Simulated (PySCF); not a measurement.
Polarisability of `N#C/C(F)=C(\[S-])CN`

Compound: C4H4FN2S (charge -1).
Geometry (GFN2-xTB, Å), atoms numbered from 1 in this order:
```xyz
12
C4H4FN2S angstrom
N      3.795    0.266    0.493
C      2.709    0.201    0.100
C      1.423    0.136   -0.410
F      1.347    0.361   -1.791
C      0.270   -0.122    0.275
S      0.243   -0.419    1.936
C     -1.042   -0.167   -0.496
N     -2.237   -0.010    0.313
H     -1.039    0.604   -1.274
H     -1.108   -1.144   -0.997
H     -2.230    0.928    0.711
H     -2.130   -0.634    1.114
```

Level: wB97X-D/def2-SVPD (PySCF), static field, nuclei fixed, core orbitals frozen in the response. The polarisability tensor in these axes (au):

```
x   131.47   8.21  -9.60
y     8.21  69.56  -6.76
z    -9.60  -6.76  99.93
```

Diagonalise the tensor; give its mean and Δα, where Δα² is half the sum of the squared differences of the eigenvalues.

Principal values 67.52, 97.83 and 135.61 au; mean 100.32 au = 14.87 Å³ = 16.54 × 10⁻⁴⁰ C²·m²/J; Δα = 59.08 au (59 % of the mean).

In TDDFT the mean static polarisability is Σ f/ω² over all singlet excitations (ω in hartree). How much of it do the 8 lowest give? Their energies (eV) and oscillator strengths: 3.66, 0.0002; 4.08, 0.2405; 4.28, 0.0016; 4.98, 0.0384; 5.15, 0.1005; 5.33, 0.0079; 5.41, 0.0291; 5.68, 0.0316.

They add up to 16.38 au, 16.3 % of the 100.32 au; the largest single term is 10.68 au, from the state at 4.08 eV. Terms in order: 0.01, 10.68, 0.06, 1.15, 2.80, 0.20, 0.74, 0.73 au. Higher excitations give the rest. The strengths listed sum to 0.450.

Give the principal axes and the span of the nuclei along them.

Largest value along (0.95, 0.15, -0.28), where the nuclei span 5.92 Å; middle along (0.30, -0.14, 0.94), 3.56 Å; least along (-0.10, 0.98, 0.17), 2.44 Å. The response follows the extents in order.

Give the eigenvalues of the traceless quadrupole moment Θ = ½Σq(3rr − r²1), origin at the centre of nuclear charge.

-25.91, 2.67, 23.25 D·Å. The values depend on the origin, since the species is charged. The electronic extent ⟨r²⟩ about the same centre is 1252 bohr², a root-mean-square distance of 2.27 Å for the 68 electrons.

Rayleigh depolarisation ratio (linearly polarised light, static tensor)?

ρ = 3Δα²/(45ᾱ² + 4Δα²) = 10472.1/(452901 + 13962.9) = 0.0224.

One conformer (not necessarily the lowest) at the GFN2-xTB geometry, without solvent, vibrations or thermal averaging.

Run time: the TDDFT wB97X-D/def2-SVPD run behind this (12 atoms in its input) took 49 s (wall time) on one thread of Intel Xeon at 2.7 GHz, with a peak memory of 0.85 GiB. The host was shared with other jobs, which can slow a run.
